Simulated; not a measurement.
Consider the substitution at a C–F bond: `[CH3][Zn][CH2]F` + HCl → `[CH3][Zn][CH2]Cl` + H–F.

Calculated with an electronic-structure code (gas phase, PBE0-D4/def2-TZVP geometries, no zero-point term in ΔE). CCSD(T)/CBS adds triple-zeta CCSD(T) − MP2 to the extrapolated MP2 energy (def2 sets, frozen cores). This one scheme is used for every species. DFT in def2-TZVPP. B3LYP here is the variant with VWN-RPA as its local correlation; programs differ in this. Scalar relativity is left out up to krypton. One conformer a species, not always the lowest.

```tsv
level	ΔE (kJ/mol)	difference from CCSD(T)/CBS
PBE-D4	-39.8	11.2
r2SCAN-D4	-39.0	12.0
PBE0-D4	-43.8	7.2
B3LYP-D4	-36.4	14.6
ωB97X-V	-36.5	14.5
ωB97M-V	-39.2	11.8
B2PLYP	-39.4	11.6
PBE	-36.7	14.3
B3LYP	-31.3	19.7
MP2/def2-TZVPP	-55.3	-4.3
SCS-MP2/def2-TZVPP	-47.3	3.7
CCSD/def2-TZVPP	-42.4	8.6
CCSD(T)/def2-TZVPP	-44.9	6.1
MP2/def2-QZVPP	-58.8	-7.8
MP2/CBS(def2)	-61.4	-10.4
CCSD/CBS(def2)	-48.5	2.5
CCSD(T)/CBS	-51.0	0
```

Largest T1 diagnostic among the species: 0.013.

In def2-TZVPP, CCSD(T) changes the Hartree–Fock value by −12.5 kJ/mol (the triples alone add −2.5 kJ/mol) and MP2 changes it by −22.8 kJ/mol. The D4 term adds −5.1 kJ/mol with B3LYP and −2.7 kJ/mol with PBE0; it sums over pairs of atoms, weighted by their polarisabilities, and B3LYP, whose exchange is more repulsive, gets the larger term. From PBE to PBE0 (25 % exact exchange), in def2-TZVPP and without D4, ΔE moves by −4.5 kJ/mol.

CCSD(T)/CBS has its own doubt, a few kJ/mol, so smaller differences from it don't rank the levels.

Wall-clock times of runs on species here (2 to 9 atoms): CCSD(T)/def2-TZVPP single point (2 runs), 0.25 s each on 2 threads; PBE-D4/def2-TZVPP single point (4 runs), 0.2 to 3.9 s each on 2 to 4 threads; r2SCAN-D4/def2-TZVPP single point (4 runs), 0.5 to 7.5 s each on 2 to 4 threads; PBE0-D4/def2-TZVP relaxation (4 runs), 0.65 to 33 s each on 2 to 4 threads. They ran on Arm Neoverse N1 or Intel Xeon 6975P-C (where recorded). Some hosts were shared, so the times are rough. The program was a development build.
